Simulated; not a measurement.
All-electron atom: Cm2+ in [Xe] 4f14 5d10 5f8 6s1.5 6p6 7p0.5 (fractional occupations, a model configuration).

All-electron calculation, scalar-relativistic Kohn-Sham, PBE, spin-polarised, spherical densities, finite nucleus; open shells are filled with parallel spins first (spin-orbit coupling, left out, can overturn this in heavy ions); Fermi nuclear charge, rms radius 5.8153 fm. Program: a radial shooting solver on a logarithmic mesh with Libxc functionals.

Energy parts (eV):
| part | energy |
|---|---|
| total | -848936.91 |
| kinetic | 1015814.16 |
| electron-nucleus | -2163497.85 |
| Hartree | 312616.21 |
| exchange-correlation | -13869.42 |

Orbitals (lengths in bohr, moments of r in powers of bohr):
orbital	occ.	eigenvalue (eV)	<r^2>
1s up	1	-128715.0	0.0002317
1s down	1	-128715.0	0.0002317
2s up	1	-24481.89	0.003441
2s down	1	-24481.84	0.003441
2p up	3	-20038.11	0.003148
2p down	3	-20038.07	0.003148
3s up	1	-6278.146	0.02205
3s down	1	-6277.435	0.02205
3p up	3	-5056.526	0.02404
3p down	3	-5055.779	0.02404
3d up	5	-4062.231	0.02010
3d down	5	-4061.642	0.02009
4s up	1	-1650.955	0.1008
4s down	1	-1650.480	0.1008
4p up	3	-1252.373	0.1189
4p down	3	-1251.971	0.1189
4d up	5	-874.2511	0.1291
4d down	5	-873.8038	0.1290
4f up	7	-482.3772	0.1250
4f down	7	-481.6799	0.1249
5s up	1	-386.2879	0.4218
5s down	1	-384.0545	0.4198
5p up	3	-260.8155	0.5402
5p down	3	-257.9022	0.5369
5d up	5	-134.8992	0.7405
5d down	5	-131.3171	0.7355
5f up	7	-21.5101	1.840
5f down	1	-17.7886	2.001
6s up	1	-71.0377	2.024
6s down	0.5	-67.2743	2.067
6p up	3	-41.0803	3.125
6p down	3	-38.2482	3.254
7p up	0.5	-11.2655	20.44
7p down	0	-10.1728	20.24

The highest occupied level is 7p up at -11.266 eV. The density falls to 0.001 e/bohr^3 at r = 4.08 bohr.

Timing: the calculation behind this took 0.34 s of wall time on one thread (processor not recorded).
